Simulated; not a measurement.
Nudged elastic band run: ClGaHO, charge -1

The input (input.yaml):

```yaml
crystal:
  periodic: [false, false, false]
  atoms:
    - { symbol: O, position_ang: [-1.838283, -0.083992, -0.248362] }
    - { symbol: Ga, position_ang: [-0.176208, 0.164648, -0.085851] }
    - { symbol: Cl, position_ang: [1.211178, -1.46472, 0.709743] }
    - { symbol: H, position_ang: [0.803313, 1.384064, -0.37553] }
total_charge: -1
magnetization:
  spin_polarized: true
basis:
  gaussian: { orbitals: def2-SVP }
hamiltonian:
  xc: pbe0
  dispersion: d4
neb:
  order_check: false
  images: 5
  f_tol: 0.03
  max_iterations: 60
  optimiser: lbfgs
  climbing: true
  final_atoms:
    - { symbol: O, position_ang: [-0.8667087, 0.4517558, -0.28786536] }
    - { symbol: Ga, position_ang: [0.96614584, 0.21025386, 0.05662129] }
    - { symbol: Cl, position_ang: [0.81324642, -2.01835361, 0.85147461] }
    - { symbol: H, position_ang: [-0.91268356, 1.35634396, -0.62023053] }
  initial_path:
    images:
      - { positions_ang: [[-1.838283, -0.083992, -0.248362], [-0.176208, 0.164648, -0.085851], [1.211178, -1.46472, 0.709743], [0.803313, 1.384064, -0.37553]] }
      - { positions_ang: [[-1.63675325, 0.06944291, -0.27295038], [0.00165649, 0.16281471, -0.05824194], [1.18449474, -1.54615773, 0.73495776], [0.45060203, 1.3139001, -0.40376544]] }
      - { positions_ang: [[-1.43522351, 0.22287783, -0.29753875], [0.17952097, 0.16098142, -0.03063288], [1.15781148, -1.62759545, 0.76017252], [0.09789106, 1.2437362, -0.43200089]] }
      - { positions_ang: [[-1.23369376, 0.37631274, -0.32212713], [0.35738546, 0.15914814, -0.00302381], [1.13112822, -1.70903318, 0.78538728], [-0.25481991, 1.1735723, -0.46023633]] }
      - { positions_ang: [[-1.11136541, 0.40146043, -0.31070654], [0.56030558, 0.17618338, 0.01685789], [1.02516762, -1.81213999, 0.80741639], [-0.4741078, 1.23449619, -0.51356773]] }
      - { positions_ang: [[-0.98903705, 0.42660811, -0.29928595], [0.76322571, 0.19321862, 0.03673959], [0.91920702, -1.9152468, 0.8294455], [-0.69339568, 1.29542007, -0.56689913]] }
      - { positions_ang: [[-0.8667087, 0.4517558, -0.28786536], [0.96614584, 0.21025386, 0.05662129], [0.81324642, -2.01835361, 0.85147461], [-0.91268356, 1.35634396, -0.62023053]] }
```

Run as:

```bash
$ dft run input.yaml --threads 2 --pin off --max-ram 3072MiB --backend cpu --events-out ev --progress --plain --runs-dir out
```

Output, in part (warnings, iteration lines, the closing report on the highest movable image, with atoms numbered from 0):

```
NEB end point (image 0): max|allowed force component| = 8.973e-3 eV/Å (the criterion of neb.relax_end_points is 1.000e-2)
NEB end point (image 6): max|allowed force component| = 9.878e-3 eV/Å (the criterion of neb.relax_end_points is 1.000e-2)
NEB iter   1: max|band force component| = 1.345e1 eV/Å  barrier→ = 4.0292 eV  barrier← = 5.0675 eV  Δτ_max = 0.2000 Å  (204 SCF iters)
NEB iter   2: max|band force component| = 3.767e0 eV/Å  barrier→ = 2.2341 eV  barrier← = 3.2724 eV  Δτ_max = 0.0499 Å  (164 SCF iters)
NEB iter   3: max|band force component| = 1.952e0 eV/Å  barrier→ = 2.0623 eV  barrier← = 3.1006 eV  Δτ_max = 0.0861 Å  (157 SCF iters)
NEB iter   4: max|band force component| = 1.183e0 eV/Å  barrier→ = 1.8820 eV  barrier← = 2.9203 eV  Δτ_max = 0.0916 Å  (160 SCF iters)
NEB iter   5: max|band force component| = 1.197e0 eV/Å  barrier→ = 1.8858 eV  barrier← = 2.9241 eV  Δτ_max = 0.0185 Å  (161 SCF iters)
NEB iter   6: max|band force component| = 1.580e0 eV/Å  barrier→ = 1.8891 eV  barrier← = 2.9274 eV  CI = image 3  Δτ_max = 0.0235 Å  (150 SCF iters)
NEB iter   7: max|band force component| = 1.189e0 eV/Å  barrier→ = 1.9549 eV  barrier← = 2.9932 eV  CI = image 3  Δτ_max = 0.1265 Å  (159 SCF iters)
NEB iter   8: max|band force component| = 1.765e0 eV/Å  barrier→ = 2.0429 eV  barrier← = 3.0812 eV  CI = image 3  Δτ_max = 0.0270 Å  (166 SCF iters)
NEB iter   9: max|band force component| = 6.137e-1 eV/Å  barrier→ = 2.0471 eV  barrier← = 3.0854 eV  CI = image 3  Δτ_max = 0.0073 Å  (155 SCF iters)
NEB iter  10: max|band force component| = 4.554e-1 eV/Å  barrier→ = 2.0502 eV  barrier← = 3.0885 eV  CI = image 3  Δτ_max = 0.0478 Å  (144 SCF iters)
NEB iter  11: max|band force component| = 6.742e-1 eV/Å  barrier→ = 2.0567 eV  barrier← = 3.0950 eV  CI = image 3  Δτ_max = 0.0099 Å  (164 SCF iters)
NEB iter  12: max|band force component| = 2.034e-1 eV/Å  barrier→ = 2.0569 eV  barrier← = 3.0952 eV  CI = image 3  Δτ_max = 0.0026 Å  (151 SCF iters)
NEB iter  13: max|band force component| = 1.443e-1 eV/Å  barrier→ = 2.0570 eV  barrier← = 3.0953 eV  CI = image 3  Δτ_max = 0.0083 Å  (133 SCF iters)
NEB iter  14: max|band force component| = 1.911e-1 eV/Å  barrier→ = 2.0572 eV  barrier← = 3.0955 eV  CI = image 3  Δτ_max = 0.0029 Å  (154 SCF iters)
NEB iter  15: max|band force component| = 9.351e-2 eV/Å  barrier→ = 2.0572 eV  barrier← = 3.0955 eV  CI = image 3  Δτ_max = 0.0017 Å  (132 SCF iters)
NEB iter  16: max|band force component| = 8.151e-2 eV/Å  barrier→ = 2.0571 eV  barrier← = 3.0954 eV  CI = image 3  Δτ_max = 0.0071 Å  (123 SCF iters)
NEB iter  17: max|band force component| = 1.111e-1 eV/Å  barrier→ = 2.0571 eV  barrier← = 3.0954 eV  CI = image 3  Δτ_max = 0.0016 Å  (144 SCF iters)
NEB iter  18: max|band force component| = 4.257e-2 eV/Å  barrier→ = 2.0571 eV  barrier← = 3.0954 eV  CI = image 3  Δτ_max = 0.0004 Å  (132 SCF iters)
NEB iter  19: max|band force component| = 1.940e-2 eV/Å  barrier→ = 2.0570 eV  barrier← = 3.0953 eV  CI = image 3  Δτ_max = 0.0000 Å  (299 SCF iters)
Total energy: -66938.83602349 eV, -2459.9568510905 hartree
Atom 0 at    -1.391636     0.291981    -0.315740 Å, force     0.002583    -0.012098     0.004739 eV/Å
Atom 1 at     0.308782     0.071597     0.021148 Å, force     0.005821     0.008727    -0.002270 eV/Å
Atom 2 at     1.260011    -1.851225     0.855963 Å, force    -0.009028    -0.000084    -0.001331 eV/Å
Atom 3 at    -0.177157     1.487647    -0.561371 Å, force     0.000624     0.003455    -0.001138 eV/Å
Dipole moment:     0.533114    -0.112708     0.121294 e Å
```

The forces met the threshold. Neighbouring images differ by up to 1.6 eV, so the band resolves the path poorly. Another band between the same ends (5 images) ends at a top of the same energy, where a vibrational analysis finds 1 clearly imaginary mode. The orbitals stay closed-shell, which can raise the energy where a bond breaks towards radicals; this wasn't checked here. Limits of this set-up: an anion without diffuse functions, the dipole of an ion depends on the origin.

Final band (atoms are numbered from 1 in the order of the input):

```csv
image,path coordinate (Å),energy (eV),Ga2–H4 (Å),O1–H4 (Å)
0,0.00,0.00,1.59,3.02
1,0.46,0.34,1.58,2.69
2,0.91,1.28,1.58,2.23
3,1.37,2.06,1.61,1.72
4,1.82,0.50,1.71,1.16
5,2.28,-0.81,2.03,0.97
6,2.73,-1.04,2.30,0.96
```

Run time: 2.3 min on 2 threads of Arm Neoverse V2, with other jobs on the host, peak memory 0.19 GiB.
